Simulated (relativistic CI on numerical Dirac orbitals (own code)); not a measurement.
**Line list: Forbidden lines, Db XXXVI**

These numbers are calculated, not measured: Dirac-Coulomb-Breit CI, separate exchange-only KLI orbitals for each configuration, model QED (radiative potential, 1s self-energy scaled to tabulated hydrogen-like ionisation energies), unscaled Slater integrals (own radial code, finite nucleus).

Configuration list (outside the closed core [Kr] 4d10 4f14): 5s2.5p6.5d2, 5s2.5p6.5d.5f, 5s2.5p5.5d3, 5s2.5p6.5d.5g, 5s2.5p6.5d.6s, 5s2.5p5.5d2.5f, 5s.5p6.5d3, 5s2.5p6.5f.6s, 5s2.5p6.5d.6p, 5s2.5p5.5d2.5g, 5s.5p6.5d2.5f, 5s2.5p6.5f.5g, 5s2.5p6.6s.6p, 5s2.5p6.5d.6d, 5s2.5p5.5d2.6s, 5s.5p6.5d2.5g, 5s2.5p6.5g.6p, 5s2.5p6.5d.6f, 5s2.5p5.5d2.6p, 5s2.5p6.5d.7s, 5s2.5p6.5f2, 5s2.5p5.5f3, 5s2.5p6.5g2, 5s2.5p5.5f.5g2, 5s2.5p6.6s2, 5s2.5p5.5f.6s2, 5p6.5d4, 5p5.5d5, 5p5.5d4.5f, 5s2.5p6.5f.6p, 5s2.5p5.5f2.6p, 5s2.5p6.5g.6s, 5s2.5p5.5f.5g.6s, 5s2.5p6.6p2, 5s2.5p5.5f.6p2. Double excitations out of closed p, d and f shells are left out; levels of such configurations are missing from the list, as are those of other unlisted configurations, and high levels can miss mixing partners. These lack a partner that the ground configuration has and come out too high: 5s2.5p5.5d2.5g, 5s.5p6.5d2.5f, 5s2.5p5.5d2.6s, 5s.5p6.5d2.5g, 5s2.5p5.5d2.6p.

```csv
λ vac (Å),Lower,Upper,Type,A (s⁻¹),E lower (eV),E upper (eV)
46.734,5s2.5p6.5d2 3F_3 [3],5s2.5p6.5d.6s 1D_2 [105],E2,4.96e+07,26.231,291.528
46.968,5s2.5p6.5d2 3F_3 [3],5s2.5p6.5d.6s 3D_3 [104],E2,5.76e+07,26.231,290.208
47.070,5s2.5p6.5d2 3F_2 [1],5s2.5p6.5d.6s 3D_2 [102],E2,1.24e+08,0.000,263.402
47.201,5s2.5p6.5d2 3F_2 [1],5s2.5p6.5d.6s 3D_1 [101],E2,1.06e+08,0.000,262.674
47.261,5s2.5p6.5d2 3P_2 [4],5s2.5p6.5d.6s 1D_2 [105],E2,2.30e+07,29.187,291.528
47.477,5s2.5p6.5d2 1G_4 [6],5s2.5p6.5d.6s 1D_2 [105],E2,9.68e+07,30.381,291.528
47.500,5s2.5p6.5d2 3P_2 [4],5s2.5p6.5d.6s 3D_3 [104],E2,4.87e+07,29.187,290.208
47.691,5s2.5p6.5d2 3P_1 [5],5s2.5p6.5d.6s 3D_3 [104],E2,3.44e+07,30.235,290.208
47.718,5s2.5p6.5d2 1G_4 [6],5s2.5p6.5d.6s 3D_3 [104],E2,5.41e+07,30.381,290.208
48.299,5s2.5p6.5d2 3P_0 [2],5s2.5p6.5d.6s 3D_2 [102],E2,3.26e+07,6.702,263.402
52.276,5s2.5p6.5d2 3F_3 [3],5s2.5p6.5d.6s 3D_2 [102],E2,6.13e+07,26.231,263.402
52.394,5s2.5p6.5d2 3F_4 [7],5s2.5p6.5d.6s 1D_2 [105],E2,9.53e+07,54.889,291.528
52.437,5s2.5p6.5d2 3F_3 [3],5s2.5p6.5d.6s 3D_1 [101],E2,6.37e+07,26.231,262.674
52.688,5s2.5p6.5d2 3F_4 [7],5s2.5p6.5d.6s 3D_3 [104],E2,1.04e+08,54.889,290.208
52.919,5s2.5p6.5d2 1D_2 [8],5s2.5p6.5d.6s 1D_2 [105],E2,9.92e+07,57.237,291.528
52.936,5s2.5p6.5d2 3P_2 [4],5s2.5p6.5d.6s 3D_2 [102],E2,2.17e+07,29.187,263.402
53.101,5s2.5p6.5d2 3P_2 [4],5s2.5p6.5d.6s 3D_1 [101],E2,6.72e+07,29.187,262.674
53.207,5s2.5p6.5d2 1G_4 [6],5s2.5p6.5d.6s 3D_2 [102],E2,1.07e+08,30.381,263.402
53.219,5s2.5p6.5d2 1D_2 [8],5s2.5p6.5d.6s 3D_3 [104],E2,1.85e+07,57.237,290.208
53.341,5s2.5p6.5d2 3P_1 [5],5s2.5p6.5d.6s 3D_1 [101],E2,5.52e+07,30.235,262.674
54.644,5s2.5p6.5d2 1S_0 [9],5s2.5p6.5d.6s 1D_2 [105],E2,2.12e+07,64.632,291.528
75.452,5s2.5p5.5d3 3I°_7 [44],5s2.5p5.5d3 3I°_6 [160],E2,2.38e+06,199.279,363.600
75.452,5s2.5p5.5d3 3I°_7 [44],5s2.5p5.5d3 3I°_6 [160],M1,2.05e+07,199.279,363.600
76.193,5s2.5p5.5d3 3D°_2 [41],5s2.5p5.5d3 3P°_0 [153],E2,8.36e+06,198.153,360.877
77.454,5s2.5p5.5d3 3H°_6 [51],5s2.5p5.5d3 3I°_6 [160],E2,3.31e+06,203.525,363.600
77.454,5s2.5p5.5d3 3H°_6 [51],5s2.5p5.5d3 3I°_6 [160],M1,1.05e+07,203.525,363.600
78.832,5s2.5p5.5d3 3D°_1 [52],5s2.5p5.5d3 3P°_0 [153],M1,1.34e+07,203.601,360.877
80.840,5s2.5p5.5d3 3G°_5 [59],5s2.5p5.5d3 3I°_6 [160],E2,1.73e+06,210.230,363.600
80.840,5s2.5p5.5d3 3G°_5 [59],5s2.5p5.5d3 3I°_6 [160],M1,2.21e+06,210.230,363.600
432.63,5s2.5p6.5d2 3F_3 [3],5s2.5p6.5d2 3F_4 [7],M1,1.80e+05,26.231,54.889
```

Terms are leading LS components. Brackets give the number of a level in order of energy, since labels repeat. The list gives strong lines, with weight on those to low levels, among the lowest 400 of 6593 levels, so that lines to higher ones, which can be the strongest, are missing. Levels whose partners in the same complex of configurations lie outside the list can be far off, and so can their lines. Rates are taken at the computed energies, electric ones in the length gauge.

At this charge energies of transitions that change n are usually good to better than 1 %, and those within a shell (Δn = 0) to a few per cent. Terms inside the open d or f shell come out 10 to 20 % too wide with unscaled integrals.

LS names give the leading component of a level, which can be under half, so a name can repeat, a term be missing and a line seem to break the LS rules.

Run time: the calculation behind this took 11 s of wall time on one thread of Arm Neoverse V1. The host was shared with other jobs, which can slow a run.
